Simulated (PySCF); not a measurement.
Isomers of C2H9FGeSi. Method: PBE0-D3(BJ)/def2-SVP geometry optimisation, gas phase in PySCF. Energies are electronic, without zero-point or thermal terms, for one conformer each. No frequencies were run at this level. Point groups hold within 0.08 Å.

Question: Order them by energy at this level, lowest first, and give relative energies in kcal/mol.
A. `[CH3:1][C@H:2]([F:3])[GeH2:4][SiH3:5]` with C1–C2–Ge4–Si5 71°
B. `[CH3:1][SiH2:2][GeH2:3][CH2:4][F:5]` with C1–Si2–Ge3–C4 40°, Si2–Ge3–C4–F5 38°

Answer: B (0.0), A (4.6).

As drawn, the lower has an Si–C bond, which the higher lacks.

```tsv
SMILES	E (Eh)	E rel (kcal/mol)	dipole (D)	point group	A, B, C (MHz)
C[SiH2][GeH2][CH2]F	-2546.89984	0.0	1.39	C1	2684, 1817, 1246
C[C@H](F)[GeH2][SiH3]	-2546.89258	4.6	1.60	C1	2991, 1647, 1373
```

As an exercise, what shares would exp(−E/RT) give at 1000 K from these electronic energies alone (no entropy, no degeneracies)?

RT = 1.987 kcal/mol: C[SiH2][GeH2][CH2]F 90.8 %, C[C@H](F)[GeH2][SiH3] 9.2 %.

Cost: of two timed runs behind this (PBE0-D3(BJ)/def2-SVP geometry optimisation; inputs of 14 atoms), the shorter took 1.9 min of wall time and the longer 2.2 min, on one thread of Arm Neoverse V2. The hosts were shared with other jobs, which can slow a run.
